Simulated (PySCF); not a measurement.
Cl₄Se (SMILES Cl[Se](Cl)(Cl)Cl), singlet, at a GFN2-xTB geometry. Base run: CAMB3LYP/STO-3G (PySCF).

Geometry (Å):
```xyz
5

Se    -0.0030     0.0047     0.4425
Cl     1.0617    -1.3266    -0.8210
Cl     1.8123     1.4588     0.3965
Cl    -1.0503     1.3087    -0.8633
Cl    -1.8177    -1.4503     0.4028
```
Charge 0, spin multiplicity 1.
All else is at PySCF's defaults.
Base energy -4195.56742 Eh.

Each row names what was changed in the base input (with any setting that the change needs).

| change | ΔE vs base (eV) | <S^2> | SCF cycles |
|---|---|---|---|
| base | 0.00 | 0.000 | 9 |
| charge = 1; multiplicity = 4; reference = restricted open-shell | 13.45 | 3.750 | 15 |
| charge = -1; multiplicity = 2; reference = restricted open-shell | 0.60 | 0.750 | 7 |
| charge = 1; multiplicity = 2; reference = restricted open-shell | 8.78 | 0.750 | 10 |
| charge = 1; multiplicity = 4 | 13.34 | 3.784 | 18 |
| charge = 0; multiplicity = 5; reference = restricted open-shell | 8.09 | 6.000 | 14 |
| charge = 0; multiplicity = 3 | 3.26 | 2.033 | 11 |
| charge = 2; multiplicity = 1 | 25.23 | 0.000 | 11 |
| charge = 0; multiplicity = 5 | 8.05 | 6.009 | 13 |
| reference = unrestricted | 0.00 | 0.000 | 10 |
| charge = 1; multiplicity = 2 | 8.64 | 0.799 | 12 |
| charge = -1; multiplicity = 2 | 0.58 | 0.757 | 8 |

Open shells are given as the SCF converged; they aren't shown to be the lowest states, and a large step between rows can be another state.

All states are at the same geometry, so the differences are vertical. Another spin state of an ion may lie lower. Anions depend strongly on diffuse functions, and one that lies above the neutral species isn't bound at this level. A row whose <S^2> is well above S(S+1) is a mixture of spin states.
